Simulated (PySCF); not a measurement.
**Finite-field polarisability of Cl²⁺ (chlorine, charge +2)**

[Ne] 3s2 3p3, high-spin 4S determinant. Calculation: PySCF 2.14, in aug-cc-pwCVTZ (8s7p5d3f, 75 functions); the non-relativistic Hamiltonian (point nucleus). Frozen: [Ne]. Energy changes in a uniform field (μhartree):

```csv
axis,F (au),HF,MP2,CCSD,CCSD(T)
x,0.0058,-100.604,-96.842,-96.548,-96.412
x,0.0116,-402.444,-387.404,-386.233,-385.690
```

(1) Derive α along x at CCSD(T) from the two fields.

(2) And the mean polarisability at each level?

Results:

(1) With ΔE = −αF²/2 − γF⁴/24, α = −(16 ΔE(F) − ΔE(2F))/(6F²) = 5.732 bohr³.

(2) HF 5.981, MP2 5.757, CCSD 5.740, CCSD(T) 5.732 bohr³.
